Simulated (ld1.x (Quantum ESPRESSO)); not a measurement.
## Pseudopotential generation for actinium: PAW, PBEsol, scalar-relativistic.

ld1.x (Quantum ESPRESSO) 7.5 input, shortened:

```
&input
   title='Ac', zed=89., rel=1, dft='PBESOL', iswitch=3,
   config='[Rn] 5f0 6d0 7s0 7p0'
 /
 &inputp
   pseudotype=3, lpaw=.true., tm=.true., lloc=-1, rcloc=3.65,
   nlcc=.true., new_core_ps=.true.,
   which_augfun='BESSEL', rmatch_augfun=0.75
 /
8
6S  1  0   2.00   0.00  2.05  2.55  0.0
7S  2  0   0.00   0.00  2.05  2.55  0.0
6P  2  1   6.00   0.00  2.70  3.25  0.0
7P  3  1   0.00   0.00  2.70  3.25  0.0
6D  3  2   0.00   0.00  3.30  3.95  0.0
6D  3  2   0.00  -1.15  3.30  3.95  0.0
5F  4  3   0.00   0.00  1.05  1.25  0.0
5F  4  3   0.00  -0.45  1.05  1.25  0.0
 &test
   configts(1)='5f0 6s2 6p6 6d0 7s0 7p0'
 /
```

All-electron outer shells of the reference configuration (PBEsol, scalar-relativistic, ld1.x):

```tsv
shell	level (eV)	outermost node (bohr)	outermost maximum (bohr)
5p	-197.03	0.43	0.75
5d	-102.02	0.45	0.86
6s	-62.27	0.83	1.45
6p	-41.29	0.95	1.73
5f	-20.99	0.47	1.24
6d	-20.88	1.16	2.37
7s	-20.26	1.85	3.28
7p	-14.94	2.25	4.00
```

(1) Is a potential produced?

Results:

(1) No. ld1.x (Quantum ESPRESSO) 7.5 stopped with "new_paw_hamiltonian: negative rho": the spherical valence density built from the smooth waves and the augmentation charge turned negative at some radius.

Cost: the run behind this lasted 0.17 s of wall time on one thread (processor not recorded).
